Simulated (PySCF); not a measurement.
Compound: BCl2(CF3), CBCl2F3.
Bonds: B1–Cl2, B1–Cl3, B1–C4, C4–F5, C4–F6, C4–F7.

Jobs on this species (7 atoms, 72 electrons) with PySCF (density fitting). Hardware of each: an Intel Xeon at 2.50 GHz with one thread, no GPU, shared host. Other jobs ran on the host; a repeat could differ by tens of per cent or more. Peak memory is the resident size of the whole Python process, interpreter and libraries included.

```tsv
level and settings	work	basis functions	SCF cycles	wall time	peak memory
B3LYP/pcSseg-1	shieldings	133	?	?	?
PBE0-D3(BJ)/def2-SVP, grid level 1	geometry optimisation from a GFN2-xTB start shaken at random	106	76	1.8 min	0.42 GiB
wB97X-D/def2-SVPD	10 singlets by full TDDFT, 4 Tamm–Dancoff triplets, polarisability, density and orbital grids written	163	13	54 s	0.73 GiB
PBE0/pcSseg-1	shieldings, charges and field gradients, density and orbital grids written	133	12	36 s	0.65 GiB
delta-SCF UKS SCAN, pcX-2 on the ionised atom, pcseg-1 elsewhere, spin-free X2C	ΔSCF core ionisation, 5 holes	148	85	46 s	0.44 GiB
```

**Question.** Fill in the missing figures.

**Answer.** 
- B3LYP/pcSseg-1; shieldings: 22 s, 0.65 GiB, 13 SCF cycles

**Question.** What do all jobs in the table cost together?

**Answer.** About 4.4 min; the longest takes about 41 % of that, and about 4.9 times as long as the shortest.
